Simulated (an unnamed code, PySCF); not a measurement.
Reaction (SMILES): C1CS1 -> [CH]1CS1 + H atom (the C-H bond at the site shown breaks; other sites are not compared here)
Structures are relaxed separately at B3LYP-D3(BJ)/def2-TZVP in the unnamed code.
Geometry of the first species:
SMILES: C1CS1
```xyz
7

C      0.0060    -0.7464    -0.7914
S     -0.0041     0.0076     0.8672
C      0.0015     0.7325    -0.8043
H     -0.9035    -1.2637    -1.0683
H      0.9212    -1.2581    -1.0598
H      0.9136     1.2450    -1.0816
H     -0.9112     1.2394    -1.0901
```
Charge 0, spin multiplicity 1.

Property: bond dissociation energy (0 K, with B3LYP-D3(BJ) harmonic zero-point energies from PySCF), in kJ/mol. Valence correlation only, unless marked. Open shells are spin-unrestricted. No spin-orbit coupling. No relativistic terms. CBS(X,Y): correlation extrapolated as X^-3; Hartree-Fock from the larger set. [CCSD(T)-MP2]/basis is that difference in the basis named.

RI-MP2/CBS(cc-pV(T+d)Z,cc-pV(Q+d)Z)+[CCSD(T)-MP2]/cc-pV(T+d)Z (unnamed code) gives 422.5 kJ/mol.

### Question
Another calculation gave 393.9 kJ/mol. Which level was it?
A) PBE/def2-TZVPD (unnamed code)
B) SVWN5/def2-TZVPD (unnamed code)
C) HF/def2-TZVPD (PySCF)
D) PBE-QIDH/def2-TZVPD (unnamed code)

### Answer
A, PBE/def2-TZVPD (unnamed code). The others give 408.8 (PBE-QIDH), 438.3 (SVWN5), 326.3 (HF) kJ/mol.
